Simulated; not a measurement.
U XXV, 68 electrons, occupied as [Xe] 4f14. Method: scalar-relativistic Kohn-Sham, LB94 model potential, spin-polarised, spherical densities, finite nucleus; Fermi nuclear charge, rms radius 5.8571 fm; computed with a radial shooting solver on a logarithmic mesh with Libxc functionals.

Normalised radial functions P(r) = r R(r), r in bohr:

r              4f       5s       5p
0.0006217  0.0000   0.1163   0.0028
0.0007122  0.0000   0.1275   0.0035
0.0008095  0.0000   0.1387   0.0042
0.0009274  0.0000   0.1514   0.0053
0.001054   0.0000   0.1642   0.0065
0.001198   0.0000   0.1776   0.0079
0.001373   0.0000   0.1924   0.0098
0.00156    0.0000   0.2070   0.0121
0.001787   0.0000   0.2228   0.0150
0.002031   0.0000   0.2378   0.0183
0.002327   0.0000   0.2536   0.0227
0.002645   0.0000   0.2680   0.0278
0.003006   0.0000   0.2813   0.0339
0.003444   0.0000   0.2939   0.0419
0.003914   0.0000   0.3034   0.0510
0.004485   0.0000   0.3101   0.0627
0.005097   0.0000   0.3123   0.0759
0.005793   0.0001   0.3094   0.0916
0.006637   0.0001   0.2993   0.1113
0.007543   0.0001   0.2820   0.1332
0.008642   0.0002   0.2538   0.1601
0.009822   0.0004   0.2169   0.1891
0.01116    0.0006   0.1690   0.2216
0.01279    0.0009   0.1056   0.2595
0.01454    0.0015   0.0345   0.2976
0.01665    0.0024  -0.0516   0.3391
0.01893    0.0037  -0.1399   0.3770
0.02169    0.0060  -0.2362   0.4128
0.02465    0.0093  -0.3228   0.4381
0.02801    0.0142  -0.3970   0.4504
0.03209    0.0222  -0.4515   0.4432
0.03648    0.0335  -0.4687   0.4112
0.04179    0.0512  -0.4397   0.3446
0.0475     0.0754  -0.3602   0.2477
0.05398    0.1096  -0.2282   0.1177
0.06185    0.1604  -0.0374  -0.0508
0.07029    0.2256   0.1721  -0.2253
0.08053    0.3178   0.3947  -0.4052
0.09153    0.4297   0.5652  -0.5418
0.1049     0.5778   0.6585  -0.6186
0.1192     0.7444   0.6268  -0.5977
0.1355     0.9334   0.4612  -0.4693
0.1552     1.1491   0.1509  -0.2177
0.1764     1.3512  -0.2189   0.0981
0.2021     1.5440  -0.6055   0.4551
0.2297     1.6838  -0.8641   0.7339
0.261      1.7646  -0.9351   0.8803
0.2991     1.7708  -0.7541   0.8286
0.3399     1.6956  -0.3555   0.5674
0.3894     1.5346   0.2256   0.1033
0.4426     1.3215   0.7955  -0.4231
0.503      1.0721   1.2575  -0.9249
0.5763     0.7983   1.5236  -1.3136
0.655      0.5606   1.5285  -1.4714
0.7504     0.3515   1.3139  -1.4056
0.8529     0.2054   0.9932  -1.1720
0.9771     0.1029   0.6355  -0.8354
1.111      0.0471   0.3594  -0.5263
1.262      0.0186   0.1733  -0.2853
1.446      0.0058   0.0659  -0.1241
1.644      0.0016   0.0216  -0.0469
1.883      0.0003   0.0052  -0.0133
2.14       0.0001   0.0010  -0.0032

4f: eigenvalue -955.50 eV, 0 radial nodes, <r> = 0.347 bohr, 90 % of the charge inside 0.534 bohr. 5s: eigenvalue -855.51 eV, 4 radial nodes at r = 0.0154, 0.0633, 0.164, 0.370 bohr, <r> = 0.632 bohr, 90 % of the charge inside 0.885 bohr. 5p: eigenvalue -740.32 eV, 3 radial nodes at r = 0.0595, 0.170, 0.400 bohr, <r> = 0.692 bohr, 90 % of the charge inside 0.970 bohr.

The calculation behind this took 0.26 s of wall time on one thread (processor not recorded).
